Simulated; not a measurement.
The numbers below are computed, except where a source is named.
All-electron atom: Th2+ in [Rn] 5f1 6d1 (the NIST ground configuration).

Level of theory: scalar-relativistic Kohn-Sham, exchange-only LDA, spin-polarised, spherical densities, point nucleus; open shells are filled with parallel spins first (spin-orbit coupling, left out, can overturn this in heavy ions) (a radial shooting solver on a logarithmic mesh with Libxc functionals).

Energy parts (hartree):
| part | energy |
|---|---|
| total | -26424.1538 |
| kinetic | 30837.2484 |
| electron-nucleus | -66672.0003 |
| Hartree | 9841.1827 |
| exchange | -430.5847 |

Orbitals (lengths in bohr, moments of r in powers of bohr; r(90%) holds 90 % of the orbital's charge):
1s up: occ. 1; eigenvalue (hartree) -4041.950; r(90%) 0.0260
1s down: occ. 1; eigenvalue (hartree) -4041.950; r(90%) 0.0260
2s up: occ. 1; eigenvalue (hartree) -749.7408; r(90%) 0.0924
2s down: occ. 1; eigenvalue (hartree) -749.7403; r(90%) 0.0924
2p up: occ. 3; eigenvalue (hartree) -627.3893; r(90%) 0.0897
2p down: occ. 3; eigenvalue (hartree) -627.3889; r(90%) 0.0897
3s up: occ. 1; eigenvalue (hartree) -188.0645; r(90%) 0.224
3s down: occ. 1; eigenvalue (hartree) -188.0619; r(90%) 0.224
3p up: occ. 3; eigenvalue (hartree) -153.9260; r(90%) 0.234
3p down: occ. 3; eigenvalue (hartree) -153.9233; r(90%) 0.234
3d up: occ. 5; eigenvalue (hartree) -123.3422; r(90%) 0.220
3d down: occ. 5; eigenvalue (hartree) -123.3399; r(90%) 0.220
4s up: occ. 1; eigenvalue (hartree) -47.42950; r(90%) 0.475
4s down: occ. 1; eigenvalue (hartree) -47.42725; r(90%) 0.475
4p up: occ. 3; eigenvalue (hartree) -36.27237; r(90%) 0.515
4p down: occ. 3; eigenvalue (hartree) -36.27027; r(90%) 0.515
4d up: occ. 5; eigenvalue (hartree) -24.72499; r(90%) 0.549
4d down: occ. 5; eigenvalue (hartree) -24.72268; r(90%) 0.549
4f up: occ. 7; eigenvalue (hartree) -12.35176; r(90%) 0.576
4f down: occ. 7; eigenvalue (hartree) -12.34862; r(90%) 0.576
5s up: occ. 1; eigenvalue (hartree) -10.66348; r(90%) 0.985
5s down: occ. 1; eigenvalue (hartree) -10.65244; r(90%) 0.985
5p up: occ. 3; eigenvalue (hartree) -7.25898; r(90%) 1.12
5p down: occ. 3; eigenvalue (hartree) -7.24459; r(90%) 1.12
5d up: occ. 5; eigenvalue (hartree) -3.61289; r(90%) 1.36
5d down: occ. 5; eigenvalue (hartree) -3.59390; r(90%) 1.36
5f up: occ. 1; eigenvalue (hartree) -0.47493; r(90%) 2.80
5f down: occ. 0; eigenvalue (hartree) -0.44171; r(90%) 2.73
6s up: occ. 1; eigenvalue (hartree) -2.02938; r(90%) 2.20
6s down: occ. 1; eigenvalue (hartree) -1.99748; r(90%) 2.20
6p up: occ. 3; eigenvalue (hartree) -1.22201; r(90%) 2.75
6p down: occ. 3; eigenvalue (hartree) -1.18426; r(90%) 2.73
6d up: occ. 1; eigenvalue (hartree) -0.49182; r(90%) 4.33
6d down: occ. 0; eigenvalue (hartree) -0.44331; r(90%) 4.33

The highest occupied level is 5f up at -12.924 eV. Summed over all electrons, <r^2> = 63.56 bohr^2, which gives a Langevin (diamagnetic) susceptibility term of -50.3 x 10^-6 cm^3/mol. The density falls to 0.001 e/bohr^3 at r = 4.17 bohr.

Timing: the calculation behind this needed 0.38 s of wall time on one thread (processor not recorded).
